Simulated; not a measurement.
Consider the isomerisation: `B/C(O)=C/C` → `B/C=C/CO`.

Program: an electronic-structure code. Geometries: PBE0-D4/def2-TZVP. ΔE: electronic, gas phase. CCSD(T)/CBS adds triple-zeta CCSD(T) − MP2 to the extrapolated MP2 energy (def2 sets, frozen cores). Double bonds are as drawn, so ΔE can hold a change between cis and trans. DFT in def2-TZVPP. One conformer a species, not always the lowest.

| level | ΔE (kcal/mol) |
| --- | --- |
| B2PLYP | 8.8 |
| HF/def2-TZVPP | 4.8 |
| MP2/def2-TZVPP | 8.6 |
| SCS-MP2/def2-QZVPP | 7.7 |

Question: What does CCSD(T)/CBS give? (Estimate.)

Answer: the program gave: +8.3 kcal/mol. The listed levels differ from it by 0.5, -3.5, 0.3, -0.6 kcal/mol.

Largest T1 diagnostic among the species: 0.012.

From PBE to PBE0 (25 % exact exchange), in def2-TZVPP and without D4, ΔE moves by −1.2 kcal/mol. In def2-TZVPP, CCSD(T) changes the Hartree–Fock value by +3.3 kcal/mol (the triples alone add +0.8 kcal/mol) and MP2 changes it by +3.7 kcal/mol.

CCSD(T)/CBS has its own doubt, a few kJ/mol and more with outer-core shells, so smaller differences from it don't rank the levels.

Wall times of runs on species here (12 atoms): PBE0-D4/def2-TZVPP single point (2 runs), 2 to 2.7 s each; CCSD(T)/def2-TZVPP single point (2 runs), 1.9 to 2.7 min each. They ran on 4 threads of Arm Neoverse V1 (where recorded). Some hosts were shared, and the program was a development build.
